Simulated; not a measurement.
Reactions of C$_{2}$H$_{3}$BO, SMILES `C#CBO`.

Isolated molecules relaxed with PBE0-D4/def2-TZVP; ΔE leaves out vibrations. CBS: MP2 limit from def2 TZ/QZ plus the TZ coupled-cluster correction, frozen cores. This one scheme is used for every species. DFT in def2-TZVPP. B3LYP here is the variant with VWN-RPA as its local correlation; programs differ in this. Elements past krypton have def2 core potentials. For Sn outer-core shells are correlated without core-valence functions, which leaves a few kJ/mol of doubt a bond. One conformer a species, not always the lowest.

```tsv
reaction	CCSD(T)/CBS(def2) (kJ/mol)
`C#CBO` + `[CH3][SnH2][CH3]` → `C#[C][SnH]([CH3])[CH3]` + `BO`	22
`C#CBO` + CH₃SH → `CSBO` + `C#C`	?
`C#CBO` + `NCS` → `C#CSCN` + `BO`	?
`C#CBO` + H₂O → `OBO` + `C#C`	-84
`C#CBO` + `NCS` → `OBNCS` + `C#C`	-71
`C#CBO` + `N=C[SiH3]` → `N=C([SiH3])BO` + `C#C`	39
```

Question: Fill in the missing values. (Best estimate.)

Answer: the program gave: `C#CBO` + CH₃SH → `CSBO` + `C#C`: -23.3 kJ/mol; `C#CBO` + `NCS` → `C#CSCN` + `BO`: +61.9 kJ/mol.

Largest T1 diagnostic: 0.015, for `C#CBO`.

Wall times of runs on species here: PBE0-D4/def2-TZVP vibrational analysis (11 runs), 0.8 s to 3 min each. They ran on 2 to 4 threads of various AMD EPYC, Arm Neoverse and Intel Xeon processors (where recorded). Some shared hosts; development build.
